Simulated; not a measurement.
Question: Species: Bk VIII. Configuration: [Rn] 5f4 (the NIST ground configuration). Method: scalar-relativistic Kohn-Sham, r2SCAN, spin-unpolarised, spherical densities, finite nucleus; meta-GGA in the generalised Kohn-Sham scheme; Fermi nuclear charge, rms radius 5.82 fm (estimated from 0.836 A^(1/3) + 0.57 fm); computed with a radial shooting solver on a logarithmic mesh with Libxc functionals. Some entries of the table are withheld. Estimate them.

orbital  occ.  eigenvalue (hartree)  <r^2> (bohr^2)
1s          2             -4862.279       0.0002247
2s          2             -932.7232        0.003332
2p          6             -760.6059        0.003069
3s          2             -243.0808         0.02133
3p          6             -195.7451         0.02339
3d         10             -157.8166         0.01960
4s          2             -67.10292             (1)
4p          6             -51.62139             (2)
4d         10             -37.10644          0.1248
4f         14             -22.18246          0.1201
5s          2             -18.30253          0.4031
5p          6             -13.37534          0.5115
5d         10                   (3)          0.6795
6s          2              -5.48337           1.719
6p          6              -4.09772             (4)
5f          4                   (5)             (6)

Answer: 
(1) 4s <r^2> (bohr^2): 0.09727
(2) 4p <r^2> (bohr^2): 0.1150
(3) 5d eigenvalue (hartree): -8.40943
(4) 6p <r^2> (bohr^2): 2.348
(5) 5f eigenvalue (hartree): -3.73632
(6) 5f <r^2> (bohr^2): 1.186

Cost: the calculation behind this took 0.12 s of wall time on one thread (processor not recorded).
